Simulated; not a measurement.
The numbers below are computed, except where a source is named.
Kinetic energies: the exact non-interacting value of the Kohn-Sham orbitals and orbital-free approximations, as 100 (|E| - |E exact|)/|E exact|, negative where the magnitude is too small. Species: Po+ [Hg] 6p3; H 1s1; Am+ [Rn] 5f7 7s1; Kr3+ [Ar] 3d10 4s2 4p3. Level of theory: non-relativistic Kohn-Sham, exchange-only B88, spin-polarised, spherical densities, point nucleus (a radial shooting solver on a logarithmic mesh with Libxc functionals). Every spin shell is full or empty, so the densities are truly spherical. Functionals are evaluated on that one density, not self-consistently.

\begin{tabular}{lrrrr}
functional & Po+ & H & Am+ & Kr3+ \\ \hline
exact (hartree) & 20676.3 & 0.497914 & 27696.0 & 2749.52 \\
Thomas-Fermi & -4.53 & -9.18 & -4.35 & -5.89 \\
von Weizsacker & -65.18 & 0.00 & -66.59 & -53.57 \\
TF + vW & +30.29 & +90.82 & +29.06 & +40.54 \\
TF + vW/9 & -0.66 & +1.93 & -0.64 & -0.73 \\
TF + vW/5 & +2.43 & +10.82 & +2.33 & +3.40 \\
LC94 & +0.03 & +1.51 & +0.04 & +0.03 \\
APBEK & +0.06 & +1.39 & +0.06 & +0.11 \\
revAPBEK & +0.19 & +2.28 & +0.19 & +0.32 \\
Thakkar & -0.78 & +1.75 & -0.81 & -0.49 \\
LKT & +15.63 & +61.44 & +14.93 & +21.83 \\
PG1 & +12.18 & +53.98 & +11.62 & +17.25 \\
DePristo-Kress & -0.19 & +1.85 & -0.19 & -0.08 \\
Ernzerhof & -0.46 & +5.55 & -0.45 & -0.38 \\
\end{tabular}

Run times: 4 timed runs behind this took 0.05 to 0.32 s of wall time each, on one thread (processor not recorded).
